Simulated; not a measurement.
Ba, 56 electrons, occupied as [Xe] 6s2.

Calculated with a radial shooting solver on a logarithmic mesh with Libxc functionals: scalar-relativistic Kohn-Sham, BLYP, spin-polarised, spherical densities, finite nucleus; Fermi nuclear charge, rms radius 4.8378 fm.

Energy parts (hartree):
total: -8135.9476
kinetic: 8588.4980
electron-nucleus: -19685.2653
Hartree: 3158.9924
exchange-correlation: -198.1727

Orbitals (lengths in bohr, moments of r in powers of bohr; <r^-3> diverges for s and p1/2):
\begin{tabular}{lrrrr}
orbital & occ. & eigenvalue (hartree) & <r^-3> & <1/r> \\ \hline
1s & 2 & -1369.333 & - & 60.69 \\
2s & 2 & -216.4345 & - & 13.96 \\
2p & 6 & -194.1034 & 7028 & 13.28 \\
3s & 2 & -45.66869 & - & 5.042 \\
3p & 6 & -38.50926 & 1382 & 4.783 \\
3d & 10 & -28.10340 & 189.9 & 4.535 \\
4s & 2 & -8.94617 & - & 2.084 \\
4p & 6 & -6.63659 & 289.2 & 1.920 \\
4d & 10 & -3.28353 & 31.92 & 1.654 \\
5s & 2 & -1.22796 & - & 0.8056 \\
5p & 6 & -0.67820 & 38.97 & 0.6781 \\
6s & 2 & -0.11286 & - & 0.2638 \\
\end{tabular}

The highest occupied level is 6s at -3.071 eV. The electron density at the nucleus is 3.345e+05 e/bohr^3 (large components only). Summed over all electrons, <r^2> = 96.63 bohr^2, which gives a Langevin (diamagnetic) susceptibility term of -76.5 x 10^-6 cm^3/mol.

The calculation behind this took 4.7 s of wall time on one thread (processor not recorded).
